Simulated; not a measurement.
input.yaml

```yaml
crystal:
  periodic: [false, false, false]
  atoms:
    - { symbol: Si, position_ang: [0.0, 0.0, 0.0] }
    - { symbol: O, position_ang: [0.0, 0.0, 1.68] }
    - { symbol: Si, position_ang: [-1.3147, -0.4067, 2.6436] }
    - { symbol: H, position_ang: [-2.239, -1.2403, 1.8804] }
    - { symbol: H, position_ang: [-0.8506, -1.1432, 3.8157] }
    - { symbol: H, position_ang: [-1.9987, 0.8095, 3.0733] }
    - { symbol: O, position_ang: [1.5842, 0.0, -0.5594] }
    - { symbol: Si, position_ang: [2.4906, -1.3762, -0.8866] }
    - { symbol: H, position_ang: [1.6598, -2.3521, -1.5857] }
    - { symbol: H, position_ang: [3.6318, -1.0202, -1.7249] }
    - { symbol: H, position_ang: [2.9691, -1.9538, 0.366] }
    - { symbol: O, position_ang: [-0.7913, 1.3709, -0.5594] }
    - { symbol: Si, position_ang: [-2.4002, 1.4263, -1.0396] }
    - { symbol: H, position_ang: [-3.2124, 0.6421, -0.1138] }
    - { symbol: H, position_ang: [-2.862, 2.8114, -1.0378] }
    - { symbol: H, position_ang: [-2.5267, 0.8736, -2.385] }
    - { symbol: O, position_ang: [-0.7913, -1.3709, -0.5594] }
    - { symbol: Si, position_ang: [-1.673, -2.4329, 0.3983] }
    - { symbol: H, position_ang: [-1.2634, -2.287, 1.792] }
    - { symbol: H, position_ang: [-3.0964, -2.1323, 0.2761] }
    - { symbol: H, position_ang: [-1.4264, -3.8036, -0.0398] }
basis:
  gaussian: { orbitals: "6-31G" }
hamiltonian:
  xc: pbe0
  dispersion: d4
relax:
  f_tol: 0.02
  max_steps: 40
```

Launched with:

```bash
$ dft run input.yaml --threads 4 --pin off --max-ram 5120MiB --backend cpu --events-out ev --progress --plain --runs-dir out
```

Hardware: 4 threads of Arm Neoverse V1, on a shared host.

Q: Roughly how long does this run take, and how much memory?

A: 2.6 min, with a peak of 0.45 GiB, for 30 ionic steps.
